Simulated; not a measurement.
Task: The bohrium ion Bh4+, 103 electrons, occupied as [Rn] 5f14 6d3. Method: scalar-relativistic Kohn-Sham, SCAN, spin-polarised, spherical densities, finite nucleus; open shells are filled with parallel spins first (spin-orbit coupling, left out, can overturn this in heavy ions); meta-GGA in the generalised Kohn-Sham scheme; Fermi nuclear charge, rms radius 5.97 fm (estimated from 0.836 A^(1/3) + 0.57 fm); computed with a radial shooting solver on a logarithmic mesh with Libxc functionals. Some entries of the table are withheld. Estimate them.

orbital  occ.  eigenvalue (hartree)  <r^2> (bohr^2)
1s up       1             -6250.044       0.0001649
1s down     1             -6250.044       0.0001649
2s up       1             -1247.129        0.002410
2s down     1             -1247.126        0.002410
2p up       3             -966.6946        0.002396
2p down     3             -966.6921        0.002396
3s up       1             -331.5183         0.01557
3s down     1             -331.5174         0.01557
3p up       3             -255.9512         0.01807
3p down     3             -255.9501         0.01807
3d up       5             -205.3284         0.01534
3d down     5             -205.3262         0.01534
4s up       1             -93.46769         0.06989
4s down     1             -93.46396         0.06990
4p up       3             -68.91814         0.08611
4p down     3             -68.91545         0.08611
4d up       5             -49.54121         0.09301
4d down     5             -49.53786         0.09301
4f up       7             -30.91175         0.08555
4f down     7             -30.90827         0.08554
5s up       1             -24.11269          0.2765
5s down     1             -24.10118          0.2766
5p up       3             -16.10361          0.3630
5p down     3             -16.09570          0.3632
5d up       5              -9.20342          0.4752
5d down     5              -9.19706          0.4746
6s up       1              -5.11050           1.245
6s down     1              -5.06968           1.234
6p up       3                   (1)             (2)
6p down     3                   (3)             (4)
5f up       7              -2.88828          0.8076
5f down     7              -2.87088          0.7952
6d up       3              -1.60120           3.680

Result: 
(1) 6p up eigenvalue (hartree): -3.15404
(2) 6p up <r^2> (bohr^2): 1.946
(3) 6p down eigenvalue (hartree): -3.08769
(4) 6p down <r^2> (bohr^2): 1.913

Cost: the calculation behind this took 0.34 s on one thread (processor not recorded).
